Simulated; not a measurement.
Several starts with the same atoms were relaxed. Ethylmethylamine, drawn as CCNC. Multiplicity 1 throughout.

Atoms are numbered as in this geometry, which each start damages in one way:

```xyz
13

C     -1.8491    -0.0224     0.2431
C     -0.4490    -0.4487    -0.1744
N      0.5046     0.6137     0.0900
C      1.8616     0.2563    -0.2606
H     -2.1268     0.8910    -0.2761
H     -2.5676    -0.8008     0.0020
H     -1.8872     0.1655     1.3146
H     -0.1771    -1.3905     0.3389
H     -0.4271    -0.6428    -1.2522
H      0.4609     0.8638     1.0752
H      2.5234     1.0850    -0.0146
H      1.9089     0.0814    -1.3360
H      2.2246    -0.6515     0.2499
```
Charge 0, spin multiplicity 1.

The numbers are results of B3LYP (VWN5)-D3(BJ)/def2-TZVP, restricted, not measurements.

```json
[
 {"": "A", "start": "bond C1-C2 stretched by 0.5 A", "first stationary point": "minimum", "final structure": "same bonds", "point group": "C1", "ΔE (kcal/mol)": "0.0"},
 {"": "B", "start": "positions of C2 and N3 exchanged", "first stationary point": "minimum", "final structure": "lost C–C, C–H, C–H, N–C …; formed C–N, C–C, C–H, N–H … (bonds: 1 C–C, 7 C–H, 2 C–N, 2 H–N)", "point group": "C1", "ΔE (kcal/mol)": "62.2"},
 {"": "C", "start": "bond N3-H10 stretched by 0.9 A", "first stationary point": "minimum", "final structure": "same bonds", "point group": "C1", "ΔE (kcal/mol)": "0.0"},
 {"": "D", "start": "positions of C1 and N3 exchanged", "first stationary point": "minimum of the loosely bound pieces", "final structure": "complex of C3H6 + H3N (closest contact C···H 2.7 Å), C=CC.N", "point group": "C1", "ΔE (kcal/mol)": "5.9"},
 {"": "E", "start": "all coordinates scaled by 0.88", "first stationary point": "minimum", "final structure": "same bonds", "point group": "C1", "ΔE (kcal/mol)": "0.0"}
]
```

ΔE is the electronic energy of the final structure above the lowest one found. Bonds are judged by distance (1.2 times the sum of covalent radii, 1.32 for bridging hydrogen, 1.5 where pieces are held stiffly; atoms across a flat four-ring of two O, N, S or halogen bridges, and doubly bridged s-block atoms, are not joined). These are local relaxations, not a global search.
D: Distances between the pieces and their soft modes are only loosely converged.
